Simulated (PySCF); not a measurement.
# Vertical excitation energies

Compound: OsCp(CO)2(GeH3), C₇H₈GeO₂Os (singlet state).
SMILES: `[O+]#[C-]->[Os+]1234([GeH3])(<-[C-]#[O+])<-[cH]5[cH]->1[cH]->2[cH-]->3[cH]->45`

Theory: PySCF 2.14.0, density-fitted response routines, TDDFT CAM-B3LYP/def2-SVPD, vertical, gas phase, core orbitals frozen in the response, def2 core potentials past Kr. Geometry: PBE0-D3(BJ)/def2-SVP; no solvent, vibrations or thermal averaging. Spin–orbit coupling is left out.

```
state  λ (nm)  E (eV)       f  |μ| (D)     main configurations (H = HOMO, L = LUMO)
   S1   274.2    4.52  0.0000     0.01                                    H→L (86%)
   S2   255.4    4.85  0.0001     0.08                     H-1→L (68%), H→L+1 (13%)
   S3   246.1    5.04   0.049     1.60       H→L+1 (57%), H-1→L (10%), H-2→L+1 (8%)
   S4   242.5    5.11  0.0055     0.53                                H-1→L+1 (76%)
   S5   226.2    5.48  0.0001     0.07        H→L+2 (37%), H-2→L (23%), H-3→L (23%)
   S6   224.6    5.52  0.0000     0.02         H→L+4 (48%), H→L+3 (11%), H-1→L (9%)
   S7   218.8    5.67  0.0002     0.10                   H→L+6 (41%), H-1→L+4 (20%)
   S8   213.2    5.82   0.010     0.69    H→L+3 (38%), H-2→L+1 (28%), H-3→L+1 (11%)
   S9   210.0    5.90   0.056     1.58      H-2→L+1 (22%), H→L+3 (20%), H→L+4 (11%)
  S10   209.9    5.91   0.016     0.83      H-2→L (28%), H→L+2 (27%), H-1→L+3 (21%)
  S11   208.1    5.96  0.0004     0.13      H-1→L+3 (29%), H-3→L (22%), H-2→L (20%)
  S12   206.2    6.01  0.0046     0.45                                H-1→L+2 (78%)
  S13   202.8    6.11  0.0005     0.15      H-1→L+4 (28%), H-3→L (19%), H→L+6 (16%)
  S14   199.0    6.23   0.065     1.66  H-1→L+6 (42%), H-3→L+1 (14%), H-2→L+1 (11%)
  S15   198.2    6.26  0.0053     0.47    H-1→L+4 (20%), H-3→L (16%), H-2→L+6 (13%)
```

Triplets, Tamm–Dancoff:

| state | E (eV) | λ (nm) | main configurations (H = HOMO, L = LUMO) |
| --- | --- | --- | --- |
| T1 | 4.29 | 288.7 | H→L (82%) |
| T2 | 4.43 | 280.1 | H→L+1 (51%), H-1→L (14%), H→L+3 (10%) |
| T3 | 4.55 | 272.6 | H-1→L (64%), H→L+3 (10%) |
| T4 | 4.67 | 265.6 | H-1→L+1 (48%), H→L+2 (17%), H-1→L+3 (11%) |

The lowest singlet lies at 4.52 eV (274 nm, ultraviolet) and is dark (f under 0.0005); its leading configuration is HOMO→LUMO (86%). The most intense listed level is S14 at 6.23 eV (199 nm, f = 0.065), 1.71 eV above S1. S9/S10 lie within about 0.01 eV of each other. For S1 the Löwdin share of osmium is 31% in HOMO and 20% in LUMO. Weighted by f, the mean energy of these states is 5.79 eV. Orbital energies (eV): HOMO-3 -9.35, HOMO-2 -9.17, HOMO-1 -8.49, HOMO -8.01, LUMO 0.21, LUMO+1 0.42, LUMO+2 0.92. Only the lowest 15 singlets were computed, as vertical energies without vibronic structure.

Hardware: Arm Neoverse V1, one thread, no GPU, shared host with 32 logical CPUs at a one-minute load of 17. Cost: 4.5 min wall (with the writing of density and orbital grids), 2.0 GiB resident at most.
